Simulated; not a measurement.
Lv, configuration [Rn] 5f14 6d10 7s2 7p3 7d1 (a chosen configuration; the ground configuration is not known). Calculated with a radial shooting solver on a logarithmic mesh with Libxc functionals: Dirac Kohn-Sham, exchange-only PBE, spin-unpolarised, spherical densities, finite nucleus; open shells fill j = l - 1/2 first; Fermi nuclear charge, rms radius 6.12 fm (estimated from 0.836 A^(1/3) + 0.57 fm).

Unscreened Slater integrals over Kohn-Sham orbitals (eV). Large and small components are both included. Empty in this configuration: 7d5/2.

integral            value
F0(7d3/2,7d3/2)    2.6570
F2(7d3/2,7d3/2)    1.2624
F0(7d3/2,7p3/2)    3.5714
F2(7d3/2,7p3/2)    1.0527
G1(7d3/2,7p3/2)   0.87579
G3(7d3/2,7p3/2)   0.52625
F0(7d3/2,7p1/2)    3.6470
G1(7d3/2,7p1/2)   0.30302
F0(7d3/2,7s1/2)    3.6667
G2(7d3/2,7s1/2)   0.10700
F0(7d3/2,7d5/2)    2.5411
F2(7d3/2,7d5/2)    1.2056
G2(7d3/2,7d5/2)    1.2025
G4(7d3/2,7d5/2)   0.75544
F0(7p3/2,7p3/2)    7.5132
F2(7p3/2,7p3/2)    4.0317
F0(7p3/2,7p1/2)    8.5765
G2(7p3/2,7p1/2)    3.6345
F0(7p3/2,7s1/2)    8.9435
G1(7p3/2,7s1/2)    3.5222
F0(7p3/2,7d5/2)    3.2923
F2(7p3/2,7d5/2)   0.87080
G1(7p3/2,7d5/2)   0.64107
G3(7p3/2,7d5/2)   0.38890
F0(7p1/2,7p1/2)    10.526
F0(7p1/2,7s1/2)    11.340
G1(7p1/2,7s1/2)    7.6071
F0(7p1/2,7d5/2)    3.3465
G3(7p1/2,7d5/2)   0.12778
F0(7s1/2,7s1/2)    12.426
F0(7s1/2,7d5/2)    3.3610
G2(7s1/2,7d5/2)  0.062575
F0(7d5/2,7d5/2)    2.4397
F2(7d5/2,7d5/2)    1.1648
F4(7d5/2,7d5/2)   0.73219

Time and hardware: the run behind this took 0.27 s (wall time) on one thread (processor not recorded).
